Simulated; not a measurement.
Values are calculated unless marked as measured or tabulated.
The uranium ion U5+, 87 electrons, occupied as [Rn] 5f1.

Level of theory: Dirac Kohn-Sham, BLYP, spin-unpolarised, spherical densities, point nucleus; open shells fill j = l - 1/2 first (a radial shooting solver on a logarithmic mesh with Libxc functionals).

Energy parts (eV):
part                       energy
total                  -764094.20
kinetic                 937909.24
electron-nucleus      -1969019.77
Hartree                 280025.55
exchange-correlation    -13009.22

Orbitals (lengths in bohr, moments of r in powers of bohr):
orbital  occ.  eigenvalue (eV)   <1/r>       <r^4>
1s1/2       2        -115900.3   123.1   1.953e-07
2s1/2       2        -21690.29   31.09  0.00002652
2p1/2       2        -20911.90   30.97  0.00001519
2p3/2       4        -17081.25   22.79  0.00002871
3s1/2       2        -5517.101   11.30   0.0009441
3p1/2       2        -5164.560   11.19   0.0008017
3p3/2       4        -4281.917   9.030    0.001275
3d3/2       4        -3725.885   8.934   0.0008070
3d5/2       6        -3546.938   8.498   0.0009216
4s1/2       2        -1447.305   4.842     0.01918
4p1/2       2        -1288.745   4.727     0.01956
4p3/2       4        -1058.554   3.983     0.02984
4d3/2       4        -806.6974   3.803     0.03136
4d5/2       6        -764.3939   3.650     0.03524
4f5/2       6        -433.5010   3.383     0.03769
4f7/2       8        -422.4770   3.326     0.03989
5s1/2       2        -364.7033   2.150      0.3455
5p1/2       2        -303.1422   2.037      0.4151
5p3/2       4        -248.3472   1.764      0.6348
5d3/2       4        -158.1588   1.546       1.057
5d5/2       6        -149.9350   1.490       1.196
6s1/2       2         -98.3094  0.9420       7.042
6p1/2       2         -79.2752  0.8518       10.30
6p3/2       4         -68.5878  0.7483       15.82
5f5/2       1         -55.1638   1.034       6.073
5f7/2       0         -54.0927   1.015       6.501

The highest occupied level is 5f5/2 at -55.164 eV. The density falls to 0.001 e/bohr^3 at r = 3.32 bohr. Summed over all electrons, <r^2> = 43.62 bohr^2, which gives a Langevin (diamagnetic) susceptibility term of -34.5 x 10^-6 cm^3/mol. For comparison, the ionisation energy in NIST's Atomic Spectra Database is 62 eV (semi-empirical). In exact Kohn-Sham theory the highest level is minus the ionisation energy, but local and semilocal functionals leave it too shallow, through self-interaction and a potential that decays too fast; potentials with the right tail come closer.

Beside tabulated values, note that spin-unpolarised runs miss the spin-polarisation part of the exchange energy of open shells.

Cost: the run behind this took 0.19 s on one thread (processor not recorded).
